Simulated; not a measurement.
Values are calculated unless marked as measured or tabulated.
Species: Ag3+. Configuration: [Kr] 4d6 4f2 (not the ground configuration).

Level of theory: scalar-relativistic Kohn-Sham, PBE, spin-unpolarised, spherical densities, finite nucleus; Fermi nuclear charge, rms radius 4.5454 fm (a radial shooting solver on a logarithmic mesh with Libxc functionals).

Energy parts (eV):
total: -144509.817
kinetic: 150133.716
electron-nucleus: -346921.582
Hartree: 56276.190
exchange-correlation: -3998.142

Orbitals (lengths in bohr, moments of r in powers of bohr; r(90%) holds 90 % of the orbital's charge):
| orbital | occ. | eigenvalue (eV) | r(90%) | <r> |
|---|---|---|---|---|
| 1s | 2 | -25387.50 | 0.0558 | 0.03111 |
| 2s | 2 | -3788.186 | 0.208 | 0.1349 |
| 2p | 6 | -3404.022 | 0.192 | 0.1177 |
| 3s | 2 | -741.2780 | 0.542 | 0.3683 |
| 3p | 6 | -615.0866 | 0.553 | 0.3673 |
| 3d | 10 | -416.2370 | 0.546 | 0.3453 |
| 4s | 2 | -149.2897 | 1.29 | 0.8959 |
| 4p | 6 | -111.8428 | 1.42 | 0.9687 |
| 4d | 6 | -56.9683 | 1.79 | 1.174 |
| 4f | 2 | -13.8219 | 4.85 | 3.034 |
| 5s | 0 | -38.1193 | 3.13 | 2.182 |
| 5p | 0 | -29.2826 | 3.63 | 2.518 |
| 5d | 0 | -17.8807 | 4.92 | 3.412 |
| 5f | 0 | -7.9201 | 9.13 | 6.083 |

The highest occupied level is 4f at -13.822 eV. The configuration is held as typed, so some empty levels lie below it. The electron density at the nucleus is 1.494e+05 e/bohr^3 (large components only). Summed over all electrons, <r^2> = 42.82 bohr^2, which gives a Langevin (diamagnetic) susceptibility term of -33.9 x 10^-6 cm^3/mol.

Time and hardware: the calculation behind this took 0.11 s on one thread (processor not recorded).
